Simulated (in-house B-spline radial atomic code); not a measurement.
Orbital energies and mean radii along the 109-electron series, configuration [Rn] 5f14 6d7 7s2. The effective charge is n√(-2ε), a non-relativistic measure. Computed with a B-spline radial code for spherical atoms: Dirac-Hartree-Fock, average of the configuration, finite nuclei.

For ions that NIST doesn't list, the configuration is carried over from the isoelectronic series.

```tsv
ion	Z	energy of 6s1/2 (Eh)	mean radius of 6s1/2 (bohr)	energy of 6p1/2 (Eh)	mean radius of 6p1/2 (bohr)	energy of 6d5/2 (Eh)	mean radius of 6d5/2 (bohr)	energy of 5f7/2 (Eh)	mean radius of 5f7/2 (bohr)	effective charge of 6s1/2
Mt	109	-4.7386	1.0134	-3.3272	1.0918	-0.3509	2.0241	-2.2322	0.78394	18.471
Ds+	110	-5.4431	0.98678	-3.9741	1.0593	-0.75376	1.8354	-2.9124	0.75983	19.797
Rg2+	111	-6.2304	0.96095	-4.702	1.0278	-1.2187	1.7021	-3.6755	0.73745	21.18
Cn3+	112	-7.0874	0.93602	-5.4983	0.99761	-1.7359	1.5985	-4.5085	0.71662	22.59
Fl5+	114	-8.9866	0.88892	-7.2739	0.94114	-2.9064	1.4419	-6.357	0.67901	25.437
Mc6+	115	-10.023	0.8667	-8.2473	0.91481	-3.5535	1.3798	-7.3644	0.66195	26.863
Lv7+	116	-11.114	0.84535	-9.2759	0.88967	-4.239	1.325	-8.4238	0.6459	28.288
Ts8+	117	-12.26	0.82481	-10.359	0.86565	-4.9615	1.2761	-9.533	0.63075	29.71
Og9+	118	-13.46	0.80505	-11.496	0.84267	-5.7199	1.2319	-10.691	0.61643	31.13
```

Question: How does the screening of 6s1/2 change?

Answer: Z less the effective charge goes from 90.53 at Z = 109 to 86.87 at Z = 118.

Cost: 9 timed runs behind this needed 1.8 to 2.5 s of wall time each (median 2 s), on one thread (processor not recorded).
